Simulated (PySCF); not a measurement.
**Ionisation energy of Sg⁹⁰⁺ by level of theory**

Sg⁹⁰⁺ [Ne] 3s2 3p4 (3P) → Sg⁹¹⁺ [Ne] 3s2 3p3 (4S), as a difference of total energies. Calculation: PySCF 2.14, in an even-tempered Gaussian basis (16 s from 36 bohr⁻², ratio 2.5; 13 p from 46 bohr⁻², ratio 2.5; 4 d from 180 bohr⁻², ratio 2.7; 4 f from 270 bohr⁻², ratio 2.7); scalar relativity by spin-free X2C-1e. Correlated levels: outer shells: 1s2 frozen; virtual orbitals above 40 to 60 times the deepest correlated orbital energy dropped. The calculations carry no spin-orbit coupling.

```csv
method,ionisation energy (eV)
UHF,14582.4
MP2 (outer shells),14583.9
SCS-MP2 (outer shells),14584.0
CCSD (outer shells),14583.9
CCSD(T) (outer shells),14583.9
```

Spin-orbit coupling is strong in these open shells (close to jj coupling). The scalar numbers leave it out and a first-order estimate fails, so it can dominate the gap to the real levels.

The ground level that NIST lists for one species does not belong to the high-spin term computed here, so part of any gap is the choice of state.

Breit and QED terms and the two-electron picture change are absent.

For comparison: 14000 ± 300 eV (theoretical estimate listed by NIST; NIST Atomic Spectra Database, ionization energies).
